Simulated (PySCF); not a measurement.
Level of theory: PBE0-D3(BJ)/def2-TZVP in PySCF.

```python
import json, numpy as np
from pyscf import gto, dft
from fastk import lowrank_exchange
atoms = """
O     -0.911378    -0.558017    -1.131148
C     -0.424901     0.555526    -0.400016
C      0.478668     0.105861     0.724842
O      1.546146    -0.670017     0.242933
H     -1.554370    -1.020750    -0.586720
H      0.145554     1.151891    -1.115544
H     -1.244742     1.173917    -0.012624
H     -0.112868    -0.455446     1.467560
H      0.904480     0.974378     1.235116
H      1.173413    -1.257345    -0.424401
"""
def scf(charge, spin, dm0=None):
    mol = gto.M(atom=atoms, basis='def2-tzvp', ecp={}, charge=charge, spin=spin, verbose=4, max_memory=1680)
    mf = dft.KS(mol, xc='pbe0').density_fit(auxbasis="def2-universal-jkfit")
    mf.disp = 'd3bj'
    mf.grids.level = 3
    mf.conv_tol = 1e-8
    mf.max_cycle = 60
    mf.kernel(dm0)
    if not mf.converged:
        mf = mf.newton().run(mf.mo_coeff, mf.mo_occ).undo_soscf()
    return mf
mf = scf(0, 0)
lowrank_exchange(mf)  # same exchange matrices as the stock routine, built faster for response steps
e, occ = np.ravel(mf.mo_energy), np.ravel(mf.mo_occ)
ev = 27.211386245988
occupied, empty = np.sort(e[occ > 0]) * ev, np.sort(e[occ == 0]) * ev
print("highest occupied levels (eV):", np.round(occupied[-6:], 3))
print("lowest empty levels (eV):", np.round(empty[:6], 3))
res = dict(converged=bool(mf.converged), energy=mf.e_tot, dispersion=float(mf.get_dispersion()) if mf.do_disp() else 0.0, nlc=bool(mf.do_nlc()), nao=mf.mol.nao, cycles=mf.cycles,
           occupied=occupied[-8:].tolist(), empty=empty[:8].tolist(), dipole=mf.dip_moment().tolist(), s2=float(mf.spin_square()[0]),
           mulliken=mf.mulliken_pop(verbose=3)[1].tolist(), meta_lowdin=mf.mulliken_meta(verbose=3)[1].tolist())
mf.grids = dft.gen_grid.Grids(mf.mol).set(level=1).build()  # coarser grid for the response steps
res["stable_to_uks"] = bool(mf.stability(internal=False, external=True, return_status=True)[3])
json.dump(res, open("result.json", "w"))
```

Output (fastk is a local helper that only speeds up exchange builds; the second block of atomic charges is the meta-Löwdin one):

```
nuclear repulsion = 133.978318930203
number of shells = 68
number of NR pGTOs = 232
number of NR cGTOs = 160
basis = def2-tzvp
ecp = {}

******** <class 'pyscf.df.df_jk.DFRKS'> ********
method = DFRKS
initial guess = minao
damping factor = 0
level_shift factor = 0
DIIS = <class 'pyscf.scf.diis.CDIIS'>
diis_start_cycle = 1
diis_space = 8
diis_damp = 0
SCF conv_tol = 1e-08
SCF conv_tol_grad = None
SCF max_cycles = 60
direct_scf = False
XC library pyscf.dft.libxc version 7.1.2
    S. Lehtola, C. Steigemann, M. J. T. Oliveira, and M. A. L. Marques,  SoftwareX 7, 1–5 (2018)
XC functionals = pbe0
    C. Adamo and V. Barone,  J. Chem. Phys. 110, 6158 (1999)
    M. Ernzerhof and G. E. Scuseria,  J. Chem. Phys. 110, 5029 (1999)
radial grids:
    Treutler-Ahlrichs [JCP 102, 346 (1995); DOI:10.1063/1.469408] (M4) radial grids

becke partition: Becke, JCP 88, 2547 (1988); DOI:10.1063/1.454033
grids dens level: 3
symmetrized grids: False
small_rho_cutoff = 0
Initial guess from minao.
tot grids = 115248
******** <class 'pyscf.df.df.DF'> ********
auxbasis = def2-universal-jkfit
Calc dispersion correction with DFTD3.
Parameters: xc=pbe0, version=d3bj, atm=False
init E= -230.41192194563
  HOMO = -0.346277845971915  LUMO = -0.00941270638520564  gap/eV = 9.16657
cycle= 1 E= -229.977223880889  delta_E= 0.435  |g|= 0.826  |ddm|= 2.12
  HOMO = -0.156655736246002  LUMO = 0.0374505139646359  gap/eV = 5.28190
cycle= 2 E= -229.823575378757  delta_E= 0.154  |g|= 1.25  |ddm|= 1.63
  HOMO = -0.282686292005717  LUMO = 0.0255227246612542  gap/eV = 8.38679
cycle= 3 E= -230.097255561534  delta_E= -0.274  |g|= 0.0693  |ddm|=  1.1
  HOMO = -0.285565144064094  LUMO = 0.0273233530320169  gap/eV = 8.51413
cycle= 4 E= -230.098086978728  delta_E= -0.000831  |g|= 0.0281  |ddm|= 0.0701
  HOMO = -0.282723281835494  LUMO = 0.0281514149208064  gap/eV = 8.45933
cycle= 5 E= -230.098265941426  delta_E= -0.000179  |g|= 0.00714  |ddm|= 0.0242
  HOMO = -0.283647597409551  LUMO = 0.0278388005044405  gap/eV = 8.47598
cycle= 6 E= -230.098276716476  delta_E= -1.08e-05  |g|= 0.000751  |ddm|= 0.00725
  HOMO = -0.283573954730958  LUMO = 0.0278666692013836  gap/eV = 8.47473
cycle= 7 E= -230.098276829845  delta_E= -1.13e-07  |g|= 0.000304  |ddm|= 0.00116
  HOMO = -0.28360461447835  LUMO = 0.0278703268856511  gap/eV = 8.47566
cycle= 8 E= -230.098276842133  delta_E= -1.23e-08  |g|= 0.000154  |ddm|= 0.000305
  HOMO = -0.283600625307457  LUMO = 0.0278656399040109  gap/eV = 8.47543
cycle= 9 E= -230.098276846288  delta_E= -4.15e-09  |g|= 1.21e-05  |ddm|= 0.000127
  HOMO = -0.283599471922592  LUMO = 0.0278668283209349  gap/eV = 8.47543
Extra cycle  E= -230.098276846285  delta_E= 2.1e-12  |g|= 1.38e-05  |ddm|= 2.33e-05
converged SCF energy = -230.098276846285
highest occupied levels (eV): [-12.526 -11.429  -9.931  -9.703  -8.556  -7.717]
lowest empty levels (eV): [0.758 1.927 2.368 2.597 3.174 3.492]
Calc dispersion correction with DFTD3.
Parameters: xc=pbe0, version=d3bj, atm=False
Dipole moment(X, Y, Z, Debye): -2.13392,  0.29994,  0.85010
 ** Mulliken atomic charges  **
charge of    0O =     -0.46158
charge of    1C =     -0.07284
charge of    2C =     -0.03809
charge of    3O =     -0.44709
charge of    4H =      0.30968
charge of    5H =      0.11528
charge of    6H =      0.09957
charge of    7H =      0.07960
charge of    8H =      0.10182
charge of    9H =      0.31365
 ** Mulliken atomic charges  **
charge of    0O =     -0.54413
charge of    1C =     -0.01388
charge of    2C =     -0.00531
charge of    3O =     -0.54217
charge of    4H =      0.33784
charge of    5H =      0.12461
charge of    6H =      0.09910
charge of    7H =      0.08383
charge of    8H =      0.12034
charge of    9H =      0.33978
tot grids = 35552
rhf_real2complex: lowest eigs of H = [0.25561586 0.27962598 0.2975565 ]
<class 'pyscf.df.df_jk.DFRKS'> wavefunction is stable in the real -> complex stability analysis
rhf_external: lowest eigs of H = [0.23873637 0.25925005 0.27456657]
<class 'pyscf.df.df_jk.DFRKS'> wavefunction is stable in the RHF/RKS -> UHF/UKS stability analysis
```

Cost: roughly 40 core-seconds.
